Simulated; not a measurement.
The gradient vanishes at this geometry of [ZrH3]+ (point group D3h).

```xyz
4

Zr    -0.0001     0.0000     0.0000
H      1.7897     0.0000     0.0000
H     -0.8949     1.5500     0.0000
H     -0.8949    -1.5500     0.0000
```
Charge +1, spin multiplicity 1.

Problem. Minimum or saddle, according to MP2/def2-TZVP with def2 ECPs, restricted, no frozen orbitals?

Solution. First-order saddle, 499i cm⁻¹. Modes (cm⁻¹): 499i, 849, 849, 1884, 1884, 1894. The lowest imaginary mode moves mainly H2, H3, H4. Stepping along it and relaxing lowers the energy by 6.77 kcal/mol: the bonds are kept, in a shape that is pyramidal, angles summing to 308° (that point against this one: sorted bond angles differing by up to 17°), and the point group is then C3v (minimum).
